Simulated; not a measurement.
```yaml
crystal:
  periodic: [false, false, false]
  atoms:
    - {symbol: Cu, position_ang: [1.621921, 0.437154, 1.363207]}
    - {symbol: Cu, position_ang: [0.511186, 0.979577, -0.701670]}
    - {symbol: Cu, position_ang: [-0.863497, -0.921772, -1.182999]}
    - {symbol: Cu, position_ang: [-0.683593, -0.204843, 1.095493]}
    - {symbol: Te, position_ang: [-2.021855, 1.281037, -0.502882]}
    - {symbol: Te, position_ang: [1.435838, -1.571153, -0.071159]}
basis:
  gaussian: {orbitals: def2-mTZVP}
total_charge: -1
magnetization: {spin_polarized: true, initial_magnetization: 1}
hamiltonian: {xc: {name: wB97M-V}}
scf: {omitted_lower_state_checks: [starts]}
output: {forces: true}
```

```sh
$ dft run in.yaml --threads 4 --pin off --events-out ev --progress --plain --max-ram 4787MiB
```

Problem. Does this run fit into the memory that it is given?

Solution. No. It has 204 basis functions, and the program plans for 6 GiB where 5 GiB are given.

The run behind this (6 atoms in its input) lasted 2.6 s of wall time on 4 threads of Arm Neoverse V2. The host was shared, so the time is rough. The program was a development build.
